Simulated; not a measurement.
A set of 12 reactions (hydrogenolysis), with CCSD(T)/CBS values in kJ/mol:

| reaction | ΔE |
| --- | --- |
| `BNC(C)O` + H₂ → `BNCC` + H₂O | -72.3 |
| `C[SiH2][Al]([CH3])[Cl]` + H₂ → `[CH3][Al]([SiH3])[Cl]` + CH₄ | -32.7 |
| `[F][Sn]([F])([F])[Br]` + H₂ → `[F][SnH]([F])[F]` + HBr | 66.3 |
| `C[CH2][Mg][CH3]` + H₂ → `C[CH2][MgH]` + CH₄ | -32.5 |
| `[SiH3]C[SiH](Cl)Cl` + H₂ → `[SiH3]C[SiH2]Cl` + HCl | 85.1 |
| `CCCCCCCC` + H₂ → `CCCCC` + `CCC` | -58.4 |
| `CN(C)[SiH2]S` + H₂ → `CN(C)[SiH3]` + H₂S | 54.8 |
| `[CH3][Ga]([NH2])[NH2]` + H₂ → `[NH2][GaH][NH2]` + CH₄ | -31.0 |
| `CC([SeH])[TeH]` + H₂ → `CC[TeH]` + H₂Se | -58.8 |
| `N=[C]1[CH2][GeH]1[F]` + H₂ → `N=[C]1[CH2][GeH2]1` + H–F | 20.5 |
| `[CH3][Ga]([CH3])[TeH]` + H₂ → H₂Te + `[CH3][GaH][CH3]` | 116.4 |
| `B[SiH](B)[SiH2]C` + H₂ → `B[SiH2]B` + `C[SiH3]` | 0.1 |

Calculated with an electronic-structure code (gas phase, PBE0-D4/def2-TZVP geometries, no zero-point term in ΔE). CCSD(T)/CBS adds triple-zeta CCSD(T) − MP2 to the extrapolated MP2 energy (def2 sets, frozen cores). This one scheme is used for every species. DFT in def2-TZVPP. B3LYP here is the variant with VWN-RPA as its local correlation; programs differ in this. def2 core potentials past Kr. For Br, Ga, Ge, Mg, Se, Sn, Te outer-core shells are correlated without core-valence functions, which leaves a few kJ/mol of doubt a bond. Scalar relativity is left out up to krypton. Each species was taken in one conformer, which may not be the lowest.

Question: Give the mean, mean absolute and largest difference (level minus CCSD(T)/CBS, kJ/mol) for: B3LYP-D4, ωB97M-V, B2PLYP, PBE, r2SCAN, PBE0, HF/def2-TZVPP, MP2/def2-TZVPP, CCSD(T)/def2-TZVPP, HF/def2-QZVPP, MP2/def2-QZVPP, SCS-MP2/def2-QZVPP, HF/CBS(def2), MP2/CBS(def2). (Best estimate.)

Answer: The calculation gave: 
```
             level   mean  mean absolute  largest
          B3LYP-D4   -2.7            5.6     12.4
           ωB97M-V   -3.1            5.8    -12.2
            B2PLYP   -6.6            8.5    -12.6
               PBE   -3.6            7.5    -12.2
            r2SCAN    0.1            6.3     16.6
              PBE0   -7.4            7.7    -15.5
     HF/def2-TZVPP  -24.9           25.7    -52.1
    MP2/def2-TZVPP    3.5            4.1     10.2
CCSD(T)/def2-TZVPP   -3.7            4.7    -10.8
     HF/def2-QZVPP  -24.9           25.9    -52.6
    MP2/def2-QZVPP    5.7            5.7     12.1
SCS-MP2/def2-QZVPP   -0.9            2.7     -9.6
      HF/CBS(def2)  -24.9           25.9    -52.7
     MP2/CBS(def2)    7.2            7.4     14.5
```

The largest T1 diagnostic in the set is 0.015, for `B[SiH2]B` (customary mark 0.02).

CCSD(T)/CBS is a level of theory with its own doubt, and the functionals carry their triple-zeta basis error, so these figures describe this set and don't rank the functionals.

Wall-clock times of runs on species here (2 to 26 atoms): PBE0-D4/def2-TZVPP single point (35 runs), 0.05 to 8.5 s each on 2 to 6 threads, plus one NVIDIA H100 GPU for 2 of the runs; CCSD(T)/def2-QZVPP single point (11 runs), 0.15 to 11 s each on 2 threads, plus one NVIDIA H100 GPU for 2 of the runs; B97M-V/def2-TZVPP single point (30 runs), 0.15 to 15 s each on 2 to 6 threads, plus one NVIDIA H100 GPU for 2 of the runs; PBE0-D4/def2-TZVP relaxation (35 runs), 0.15 to 64 s each on 2 to 6 threads, plus one NVIDIA H100 GPU for 2 of the runs; MP2/def2-QZVPP single point (23 runs), 5.5 to 42 s each on 2 to 6 threads, plus one NVIDIA H100 GPU for 2 of the runs; PBE0-D4/def2-TZVP vibrational analysis (28 runs), 0.15 s to 4.3 min each on 2 to 4 threads. They ran on various AMD EPYC, Arm Neoverse and Intel Xeon processors (where recorded). Some hosts and some GPUs were shared, and the program was a development build.
